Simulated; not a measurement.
Species: H₂OS, SMILES `SO` with one electron removed (charge 1, multiplicity 2), formula H2OS.

How many basis functions does frozen-core CCSD(T)/cc-pVTZ // B3LYP-D3(BJ)/def2-TZVP use, how many core orbitals are frozen, and how many electrons are correlated?

92 basis functions and 6 frozen orbitals, which leaves 13 correlated electrons. Core time is of the order of seconds.
